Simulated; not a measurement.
Species: He+. Configuration: 1s0.5 2s0.5 (fractional occupations, a model configuration). Calculated with a radial shooting solver on a logarithmic mesh with Libxc functionals: non-relativistic Kohn-Sham, MS2 meta-GGA, spin-unpolarised, spherical densities, point nucleus; meta-GGA in the generalised Kohn-Sham scheme; without spin polarisation the odd electron is poorly described.

Radial electron density D(r) = 4 pi r^2 rho(r):

```
   r/bohr * D(r) (the largest magnitude, 0.586, reaches the edge; | marks zero)
   0.0334 | *
  0.04047 | *
  0.04943 |  *
   0.0599 |    *
  0.07258 |      *
  0.08794 |        *
   0.1066 |            *
   0.1301 |                *
   0.1577 |                      *
   0.1911 |                            *
   0.2315 |                                   *
   0.2805 |                                          *
   0.3426 |                                                 *
   0.4151 |                                                     *
    0.503 |                                                      *
   0.6095 |                                                   *
   0.7385 |                                           *
    0.902 |                                *
    1.093 |                     *
    1.324 |             *
    1.605 |          *
    1.944 |           *
    2.356 |              *
    2.877 |               *
    3.486 |             *
    4.224 |        *
    5.119 |   *
    6.202 |*
    7.575 *
    9.179 *
```

D(r) has 2 maxima, at r = 0.476, 2.88 bohr, and minima at 1.67 bohr, inside which lie 0.52 electrons.

Cost: the run behind this took 0.07 s on one thread (processor not recorded).
